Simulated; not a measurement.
A set of 12 reactions (isomerisation), with CCSD(T)/CBS values in kJ/mol:

```
                               reaction      ΔE
                `CC1(O)CC1` → `OC1CCC1`    -6.5
     `O[Si]1(Br)CC1` → `[SiH3]O/C=C\Br`   185.1
`[CH3][Al]([OH])[Br]` → `C[O][AlH][Br]`   109.7
                  `CC1=NC1` → `C1=NCC1`   -26.9
           `OC1C[SiH2]1` → `C=C[SiH2]O`  -226.0
       `C=CC(=C)[SiH3]` → `C#CCC[SiH3]`    63.3
    `[SiH3][SiH2]CS` → `CS[SiH2][SiH3]`   -62.9
                `CC(Br)BS` → `CCB(S)Br`  -120.8
                    `C#COCF` → `OCC#CF`    12.2
                  `OCC1CO1` → `COC1CO1`    26.8
`[SiH3][SiH]1CBC1` → `C=CB[SiH2][SiH3]`   100.2
                       `C=C=C` → `C#CC`    -6.2
```

Calculated with an electronic-structure code (gas phase, PBE0-D4/def2-TZVP geometries, no zero-point term in ΔE). CCSD(T)/CBS is the MP2 limit (def2-TZVPP, def2-QZVPP) plus CCSD(T) − MP2 in def2-TZVPP, frozen cores. Small cases extrapolate CCSD(T) itself. DFT in def2-TZVPP. B3LYP here is the variant with VWN-RPA as its local correlation; programs differ in this. For Br outer-core shells are correlated without core-valence functions, which leaves a few kJ/mol of doubt a bond. Scalar relativity is left out up to krypton. One conformer a species, not always the lowest.

(1) Give the mean, mean absolute and largest difference (level minus CCSD(T)/CBS, kJ/mol) for: PBE-D4, B3LYP-D4, ωB97X-V, ωB97M-V, B3LYP, HF/def2-TZVPP, MP2/def2-TZVPP, SCS-MP2/def2-TZVPP, CCSD/def2-TZVPP, CCSD(T)/def2-TZVPP, HF/def2-QZVPP, SCS-MP2/def2-QZVPP, MP2/CBS(def2), CCSD/CBS(def2). (Best estimate.)

The largest T1 diagnostic in the set is 0.013, for `C=CB[SiH2][SiH3]` (customary mark 0.02).

CCSD(T)/CBS is a level of theory with its own doubt, and the functionals carry their triple-zeta basis error, so these figures describe this set and don't rank the functionals.

Results:

(1) The calculation gave: 
```csv
level,mean,mean absolute,largest
PBE-D4,5.7,8.7,34.6
B3LYP-D4,-0.7,8.6,-21.4
ωB97X-V,1.4,4.8,17.8
ωB97M-V,2.5,4.0,11.3
B3LYP,-2.0,8.8,-24.0
HF/def2-TZVPP,-11.1,14.1,-44.3
MP2/def2-TZVPP,1.1,5.5,15.7
SCS-MP2/def2-TZVPP,-3.1,4.5,-11.0
CCSD/def2-TZVPP,-2.1,3.1,-9.3
CCSD(T)/def2-TZVPP,-0.9,2.7,-9.8
HF/def2-QZVPP,-11.2,14.2,-43.7
SCS-MP2/def2-QZVPP,-2.7,3.6,-10.9
MP2/CBS(def2),2.0,7.9,20.4
CCSD/CBS(def2),-1.3,1.4,-4.0
```

Wall-clock times of runs on species here (7 to 14 atoms): PBE-D4/def2-TZVPP single point (24 runs), 0.7 to 5.5 s each on 2 to 4 threads; B3LYP-D4/def2-TZVPP single point (24 runs), 0.95 to 8.5 s each on 2 to 4 threads; B97M-V/def2-TZVPP single point (14 runs), 2.2 to 19 s each on 2 to 4 threads; PBE0-D4/def2-TZVP relaxation (24 runs), 4.2 to 61 s each on 2 to 4 threads; PBE0-D4/def2-TZVP vibrational analysis (14 runs), 21 s to 4 min each on 2 to 4 threads; CCSD(T)/def2-QZVPP single point, 1.9 min on 4 threads. They ran on various Arm Neoverse and Intel Xeon processors (where recorded). Some hosts were shared with other jobs. The program was a development build.
